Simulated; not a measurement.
Input:

Input:
```yaml
crystal:
  periodic: [false, false, false]
  atoms:
    - {symbol: Si, position_ang: [-0.00185614, -0.01051912, 1.30157599]}
    - {symbol: Br, position_ang: [1.05563279, -1.54255219, -0.27129398]}
    - {symbol: Br, position_ang: [-1.05489034, 1.54675983, -0.24933642]}
basis:
  gaussian:
    orbitals: def2-TZVPD
hamiltonian:
  xc: {name: wB97X}
```

Question: Predict the final energy.

Answer: -5437.90504 Eh (wB97X/def2-TZVPD). The basis has 157 functions.
